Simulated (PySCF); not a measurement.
**Spin-rotation constants: `CC#C[C@@H](C)C(F)F`, C₆H₈F₂**

Cartesian coordinates in Å; atom numbers follow the order of the lines, from 1:
```xyz
16

C     3.1018   -0.0186   -0.2993
C     1.6616    0.0992   -0.2925
C     0.4682    0.2045   -0.3010
C    -0.9837    0.2910   -0.2926
C    -1.6211   -1.0826   -0.5188
C    -1.4475    0.8944    1.0378
F    -2.7769    1.1701    0.9982
F    -1.2744    0.0353    2.0695
H     3.4686   -0.1320    0.7200
H     3.5482    0.8715   -0.7411
H     3.3984   -0.8899   -0.8819
H    -1.3093    0.9858   -1.0771
H    -2.7054   -0.9956   -0.5139
H    -1.3168   -1.7683    0.2687
H    -1.3003   -1.4839   -1.4766
H    -0.9190    1.8280    1.2890
```

Computed with GIAO B3LYP/pcSseg-1 magnetisability, rotational g tensor and spin-rotation constants, non-relativistic, gas phase (PySCF 2.14.0). Geometry: GFN2-xTB.

Task: Give the nuclear spin-rotation constants along the inertial axes (H = +C I·J) beside the isotropic shieldings.

Result: Rotational constants 3.8909, 1.0217, 0.9343 GHz. A star marks the isotopologue with that one atom substituted, in its own axes.
```csv
atom,isotope,Caa (kHz),Cbb (kHz),Ccc (kHz),mean (kHz),σ (ppm)
F7,19F,3.553,1.397,0.569,1.840,303.8
F8,19F,1.604,1.345,0.834,1.261,319.4
H9,1H,-0.440,-0.014,-0.062,-0.172,29.8
H10,1H,-0.347,-0.105,-0.002,-0.151,29.8
H11,1H,-0.295,-0.039,-0.073,-0.136,29.8
H12,1H,-0.446,-0.076,0.007,-0.171,29.1
H13,1H,0.034,-0.098,-0.103,-0.056,30.5
H14,1H,-0.442,-0.095,0.011,-0.175,30.3
H15,1H,-0.275,-0.016,-0.107,-0.133,30.6
H16,1H,-0.322,0.004,-0.035,-0.117,25.5
C1,13C*,0.469,0.132,0.121,0.241,177.6
C2,13C*,0.267,0.335,0.336,0.313,96.1
C3,13C*,0.205,0.347,0.333,0.295,99.2
C4,13C*,0.683,0.176,0.170,0.343,145.6
C5,13C*,0.534,0.153,0.134,0.274,167.4
C6,13C*,1.182,0.320,0.290,0.597,56.5
```
For the geometry as given, no vibrational averaging.

Task: How do the rotational constants and the g tensor change when H9, H10, H11, H12, H13, H14, H15, H16 are replaced by deuterium?

Result: Constants 3.2504, 0.9112, 0.8267 GHz; g -0.0033, -0.0049, -0.0034, against -0.0040, -0.0052, -0.0039 before.

Cost: the PySCF run behind this (16 atoms in its input) took 28 s on one thread of Arm Neoverse V1, with a peak memory of 0.77 GiB. The host was shared, so the time is rough.
